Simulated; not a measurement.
Reactions of CH₆B₂O (`BB(C)O`).

Gas-phase electronic energies from the program, PBE0-D4/def2-TZVP geometries. CCSD(T)/CBS adds triple-zeta CCSD(T) − MP2 to the extrapolated MP2 energy (def2 sets, frozen cores). This one scheme is used for every species. DFT in def2-TZVPP. Triplets are unrestricted, without spin–orbit coupling. def2 core potentials past Kr. For Ge, I, Mg outer-core shells are correlated without core-valence functions, which leaves a few kJ/mol of doubt a bond. Scalar relativity is left out up to krypton. Each species was taken in one conformer, which may not be the lowest.

```csv
reaction,B2PLYP (eV),HF/CBS(def2) (eV),CCSD(T)/CBS(def2) (eV)
`BB(C)O` + `C=NC` → `BCN=C` + `CBO`,-0.36,-0.36,-0.34
`BB(C)O` + `C=C[NH][GeH3]` → `BC(=C)[NH][GeH3]` + `CBO`,-0.60,-0.51,-0.61
`BB(C)O` + `[SiH3]I` → `CB(O)[SiH2]I` + BH₃,-0.06,-0.01,-0.11
`BB(C)O` → `[CH2]` (triplet) + `BBO`,4.88,3.40,4.98
`BB(C)O` + `CNBN` → `BNBNC` + `CBO`,-1.60,-1.55,-1.60
`BB(C)O` + `C=N` → `BB(O)N=C` + CH₄,-0.81,-0.76,-0.73
`BB(C)O` + `[SiH3][O][Mg][SH]` → `C[S][Mg][O][SiH3]` + `BBO`,0.79,0.76,0.80
`BB(C)O` + `F[SiH3]` → `BB(C)[SiH2]F` + H₂O,1.44,1.64,1.34
`BB(C)O` + CH₃OH → `BB(C)OC` + H₂O,-0.05,0.00,-0.11
`BB(C)O` + CH₃OH → `COB(C)O` + BH₃,-1.70,-1.83,-1.67
```

Largest T1 diagnostic: 0.014, for `BB(O)N=C`.

Wall times of runs on species here: PBE0-D4/def2-TZVP vibrational analysis (20 runs), 0.8 s to 2.6 min each. They ran on 2 to 4 threads of various AMD EPYC, Arm Neoverse and Intel Xeon processors (where recorded), plus one NVIDIA H100 GPU for one of the runs. Some shared hosts and GPUs; development build.
